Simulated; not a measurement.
Reactions of ClGeH5Si, SMILES `[SiH3][GeH2][Cl]`.

Isolated molecules relaxed with PBE0-D4/def2-TZVP; ΔE leaves out vibrations. CCSD(T)/CBS adds triple-zeta CCSD(T) − MP2 to the extrapolated MP2 energy (def2 sets, frozen cores). This one scheme is used for every species. Functionals use def2-TZVPP. B3LYP here is the variant with VWN-RPA as its local correlation; programs differ in this. For Ge, Sc outer-core shells are correlated without core-valence functions, which leaves a few kJ/mol of doubt a bond. Scalar relativity is left out up to krypton. Each species was taken in one conformer, which may not be the lowest.

```json
{"reaction": "`[SiH3][GeH2][Cl]` + `C[O][Sc]([OH])[Cl]` → `C[O][Sc]([Cl])[O][SiH3]` + `[Cl][GeH3]`", "CCSD/CBS(def2) (kJ/mol)": "-96", "B3LYP-D4 (kJ/mol)": "-90", "ωB97X-V (kJ/mol)": "-90"}
{"reaction": "`[SiH3][GeH2][Cl]` + `O=CC(O)[SiH2]O` → `O=[CH][GeH2][Cl]` + `O[SiH2]C(O)[SiH3]`", "CCSD/CBS(def2) (kJ/mol)": "68", "B3LYP-D4 (kJ/mol)": "69", "ωB97X-V (kJ/mol)": "70"}
{"reaction": "`[SiH3][GeH2][Cl]` + `F[Si](F)(S)Cl` → `F[Si](F)(Cl)[S][GeH2][Cl]` + SiH₄", "CCSD/CBS(def2) (kJ/mol)": "-35", "B3LYP-D4 (kJ/mol)": "-40", "ωB97X-V (kJ/mol)": "-38"}
{"reaction": "`[SiH3][GeH2][Cl]` + H₂ → `[Cl][GeH3]` + SiH₄", "CCSD/CBS(def2) (kJ/mol)": "-6", "B3LYP-D4 (kJ/mol)": "-2", "ωB97X-V (kJ/mol)": "-6"}
{"reaction": "`[SiH3][GeH2][Cl]` + `F[Si](F)(Cl)N[SiH2]Cl` → `F[Si](F)(Cl)[NH][GeH2][Cl]` + `[SiH3][SiH2]Cl`", "CCSD/CBS(def2) (kJ/mol)": "63", "B3LYP-D4 (kJ/mol)": "63", "ωB97X-V (kJ/mol)": "59"}
{"reaction": "`[SiH3][GeH2][Cl]` + `O[Si]1(O)CO1` → `O[Si]1(O[SiH3])CO1` + `[Cl][GeH3]`", "CCSD/CBS(def2) (kJ/mol)": "-87", "B3LYP-D4 (kJ/mol)": "-85", "ωB97X-V (kJ/mol)": "-84"}
```

Question: Give the CCSD(T)/CBS values in the same order. (Best estimate.)

Answer: Computed: -93, 68, -37, -1, 61, -84 kJ/mol.

Largest T1 diagnostic: 0.015, for `C[O][Sc]([OH])[Cl]`.

Wall-clock times of runs on species here (2 to 13 atoms): PBE0-D4/def2-TZVPP single point (16 runs), 0.05 to 13 s each on 2 to 4 threads, plus one NVIDIA H100 GPU for 5 of the runs; PBE0-D4/def2-TZVP vibrational analysis (11 runs), 0.15 s to 3.4 min each on 2 to 4 threads, plus one NVIDIA H100 GPU for 2 of the runs. They ran on various AMD EPYC, Arm Neoverse and Intel Xeon processors (where recorded). Some hosts and some GPUs were shared with other jobs. The program was a development build.
